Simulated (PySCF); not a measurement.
These compounds are isomers of formula C5H10NPSi.

A. `C([Si@](C#C)(N)P)(=C)C`
B. SMILES C[C@@]1(C#N)C[C@H]1[SiH2]P
C. `C#C[Si@](N)(P)C1CC1`
D. SMILES [C@H](C=C)(C#N)[Si@H](C)P

Spectrum 1. 13C{1H} NMR (computed): δ 129.3 (C), 25.8 (CH2), 23.4 (CH3), 12.7 (CH), 8.5 (C).

Spectrum 2. 13C{1H} NMR (computed): δ 101.1 (CH), 94.3 (C), 4.0 (CH), 3.7 (CH2), 2.6 (CH2).

Spectrum 3. 13C{1H} NMR (computed): δ 140.6 (CH), 123.9 (C), 123.3 (CH2), 25.8 (CH), -3.5 (CH3).

Spectrum 4. 13C{1H} NMR (computed): δ 154.5 (C), 132.1 (CH2), 102.9 (CH), 93.1 (C), 25.5 (CH3).

Theoretical values (PySCF 2.14): geometry from GFN2-xTB, shieldings: GIAO PBE0/pcSseg-1. Non-relativistic, gas phase, one computed conformer, rapidly exchanging positions averaged.

Chemical shifts δ = σref − σ; 13C (186.93 ppm) against TMS, all at this level. Splittings of carbon signals by F and P are missing where no couplings were computed. Shifts are as computed. Against solution values, carbons near 30 ppm lie about +3 ppm off and those near 130 ppm about +5 ppm. Of 1211 compounds with measured shifts, 218 miss one by over three times the rms of a fit or turn the order of signals round; such compounds aren't used in these exercises.

Q: Match each spectrum to its structure.

A: 1–B, 2–C, 3–D, 4–A.

- Spectrum 1 (B): 5 13C signals; δC 129.3 is a nitrile carbon; δC 25.8 is a three-membered-ring carbon.
- Spectrum 2 (C): 5 13C signals; δC 101.1 is a terminal alkyne carbon; δC 94.3 is an alkyne carbon.
- Spectrum 3 (D): 5 13C signals; δC 140.6 is an alkene CH; δC 123.9 is a nitrile carbon.
- Spectrum 4 (A): 5 13C signals; δC 154.5 is a fully substituted alkene carbon; δC 132.1 is a terminal =CH2 carbon.

Timing: 4 timed runs behind this (PBE0/pcSseg-1 NMR shielding; inputs of 18 atoms) took 2 to 2.9 min of wall time each, on one thread of Intel Xeon at 2.5 GHz. The hosts were shared with other jobs.
